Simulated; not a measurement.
A set of 12 reactions (hydrolysis), with CCSD(T)/CBS values in kJ/mol:

```csv
reaction,ΔE
`OC(F)[SiH2][SiH3]` + H₂O → `OC(O)[SiH2][SiH3]` + H–F,-1.3
`[SiH3]O[CH2][AlH][Cl]` + H₂O → `[OH][AlH][CH2]O[SiH3]` + HCl,35.4
`[CH3][AlH][c]1ccccc1` + H₂O → `[CH3][AlH][OH]` + `c1ccccc1`,-134.0
`[F][Ga]([Cl])[Br]` + H₂O → `[OH][Ga]([F])[Br]` + HCl,55.1
`BCB(O)F` + H₂O → `OB(O)F` + `BC`,-105.7
`Cl[SiH2]B1CN1` + H₂O → `OB1CN1` + `[SiH3]Cl`,-95.5
`C[N](C)[Mg][NH2]` + H₂O → `C[N](C)[Mg][OH]` + NH₃,-60.8
`C=C[SiH2]B(O)Cl` + H₂O → `C=C[SiH2]O` + `OBCl`,-113.6
`C#C[SiH2]P` + H₂O → `C#C[SiH2]O` + PH₃,-68.7
`F[Si]O[SiH3]` + H₂O → `O[Si]O[SiH3]` + H–F,38.2
`O[SiH2][GeH2][F]` + H₂O → `O[SiH2][GeH2][OH]` + H–F,36.3
`CN([SiH3])[SiH](O)O` + H₂O → `O[SiH](O)O` + `CN[SiH3]`,-37.8
```

Gas-phase electronic energies from the program, PBE0-D4/def2-TZVP geometries. CBS: MP2 limit from def2 TZ/QZ plus the TZ coupled-cluster correction, frozen cores. This one scheme is used for every species. DFT in def2-TZVPP. B3LYP here is the variant with VWN-RPA as its local correlation; programs differ in this. For Br, Ga, Ge, Mg outer-core shells are correlated without core-valence functions, which leaves a few kJ/mol of doubt a bond. Scalar relativity is left out up to krypton. One conformer a species, not always the lowest.

Question: Give the mean, mean absolute and largest difference (level minus CCSD(T)/CBS, kJ/mol) for: PBE-D4, r2SCAN-D4, B3LYP-D4, ωB97M-V, PBE, PBE0, B3LYP, HF/def2-TZVPP, SCS-MP2/def2-TZVPP, CCSD/def2-TZVPP, MP2/def2-QZVPP, SCS-MP2/def2-QZVPP, HF/CBS(def2), CCSD/CBS(def2). (An estimate is asked.)

Answer: The calculation gave: 
```csv
level,mean,mean absolute,largest
PBE-D4,3.9,4.5,16.1
r2SCAN-D4,-1.9,4.2,-8.8
B3LYP-D4,-2.2,4.6,-9.6
ωB97M-V,-2.2,4.7,-11.5
PBE,1.2,4.4,10.2
PBE0,0.0,3.8,-10.0
B3LYP,-6.5,10.2,-19.4
HF/def2-TZVPP,-11.9,17.1,-34.0
SCS-MP2/def2-TZVPP,-5.5,5.5,-12.1
CCSD/def2-TZVPP,-4.3,4.4,-8.6
MP2/def2-QZVPP,-2.0,2.1,-6.5
SCS-MP2/def2-QZVPP,-4.1,4.2,-11.3
HF/CBS(def2),-11.9,17.6,-35.0
CCSD/CBS(def2),-1.7,2.4,-4.6
```

The largest T1 diagnostic in the set is 0.014, for `F[Si]O[SiH3]` (customary mark 0.02).

CCSD(T)/CBS is a level of theory with its own doubt, and the functionals carry their triple-zeta basis error, so these figures describe this set and don't rank the functionals.

Wall-clock times of runs on species here (2 to 17 atoms): PBE-D4/def2-TZVPP single point (34 runs), 0.2 to 14 s each on 2 to 4 threads, plus one NVIDIA H100 GPU for 2 of the runs; r2SCAN-D4/def2-TZVPP single point (34 runs), 0.45 to 19 s each on 2 to 4 threads, plus one NVIDIA H100 GPU for 2 of the runs; MP2/def2-QZVPP single point (25 runs), 4.1 to 98 s each on 2 to 4 threads, plus one NVIDIA H100 GPU for 2 of the runs; PBE0-D4/def2-TZVP vibrational analysis (25 runs), 0.8 s to 11 min each on 2 to 4 threads. They ran on various AMD EPYC, Arm Neoverse and Intel Xeon processors (where recorded). Some hosts and some GPUs were shared, so the times are rough. The program was a development build.
